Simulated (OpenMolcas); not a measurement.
## Pa4+: moving the ligands

Pa4+ with 6 ligands (chloride) in trigonal prismatic coordination (D3h) at 2.66 Å, a polar angle of 52.5° against the regular 49.1°. A charge of +0.333 e stands 2.8 Å behind each ligand. Ligand basis ANO-RCC-VDZP.
```
Pa    0.0000    0.0000    0.0000
Cl    2.1114    0.0000    1.6179
Cl   -1.0557    1.8285    1.6179
Cl   -1.0557   -1.8285    1.6179
Cl    2.1114    0.0000   -1.6179
Cl   -1.0557    1.8285   -1.6179
Cl   -1.0557   -1.8285   -1.6179
```

```
Program             : OpenMolcas
Method              : SS-CASPT2, IPEA 0.25 Eh, imaginary shift 0.1 Eh (closed shells correlated: 6s 6p and the ligand valence shells)
Basis               : ANO-RCC-VDZP [8s7p5d3f1g]
Scalar Hamiltonian  : DKH2, point nucleus
Active space        : 1 electron in 7 orbitals (5f)
State averaging     : 2S+1 = 2 odd, 7 roots
Spin-orbit coupling : state interaction with AMFI integrals over the reference wave functions
```

Runs around this geometry, states (labels of D3, the rotations of D3h). Energies in cm-1 above the lowest state or level, χT in cm3 K/mol.

```
R (Å)  Ground state  First state of that spin  First gap with spin-orbit (degeneracies)  Width of lowest J  χT at 300 K
 2.56           2A1                  2A2 1310                               1500 (2, 2)               1872        0.508
 2.66           2A1                   2A2 820                               1140 (2, 2)               1507        0.556
 2.78           2A1                   2A2 470                                860 (2, 2)               1201        0.597
```

Taking the width of the lowest J multiplet as R^-n, n = -ln(1201 / 1872) / ln(2.78 / 2.56) = 5.4 between the shortest and longest distance.

Over all roots computed the reference weight is 0.66 in R = 2.56, 0.66 to 0.67 in R = 2.66, 0.67 in R = 2.78; a low but even weight reflects the number of correlated electrons. Splittings of an f shell from a small cluster at a set distance can be off by tens of per cent, mostly too small. No measured value stands beside these numbers; the geometry is a model, was not optimised and need not be the one that this ion takes.

Time and hardware: 3 timed runs behind this (inputs of 7 atoms) took 3 to 3.4 min of wall time each, on one thread of Arm Neoverse V1 or Arm Neoverse V2. Launch command: `OMP_NUM_THREADS=1 MOLCAS_MEM=2457 MOLCAS_PROJECT=a pymolcas a.inp > a.log`. The hosts were shared, so the times are rough.
